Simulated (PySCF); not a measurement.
U⁵³⁺ (uranium, charge +53) across methods

[Kr] 4d3, high-spin 4F determinant. All numbers are calculated (PySCF 2.14, the spin-free X2C one-electron Hamiltonian (Gaussian nucleus), in an even-tempered Gaussian basis (18 s from 7.2 bohr⁻², ratio 2.5; 14 p from 9.3 bohr⁻², ratio 2.5; 8 d from 9.3 bohr⁻², ratio 2.5; 4 f from 40 bohr⁻², ratio 2.7; 3 g from 60 bohr⁻², ratio 2.7)).

```tsv
method	E (hartree)	mean ε 4p α (eV)	mean ε 4p β (eV)	mean ε 4d α (eV)	Σ⟨r²⟩ (bohr²)	⟨S²⟩
PBE0	-25888.40	-3446.6	-3431.2	-3095.0	1.627	3.750
LDA	-25872.21	-3431.9	-3421.5	-3084.3	1.628	3.750
UHF	-25884.09328	-3485.5	-3457.4	-3122.5	1.629	3.750
PBE	-25889.07	-3433.0	-3421.6	-3085.3	1.627	3.750
```

Task: Estimate the same row for r2SCAN.

Result: E (hartree) = -25888.50; mean ε 4p α (eV) = -3439.0; mean ε 4p β (eV) = -3424.6; mean ε 4d α (eV) = -3087.8; Σ⟨r²⟩ (bohr²) = 1.628; ⟨S²⟩ = 3.750.

Spin-orbit coupling is strong in this species (close to jj coupling), so the high-spin LS determinant is a model state, not a physical level.
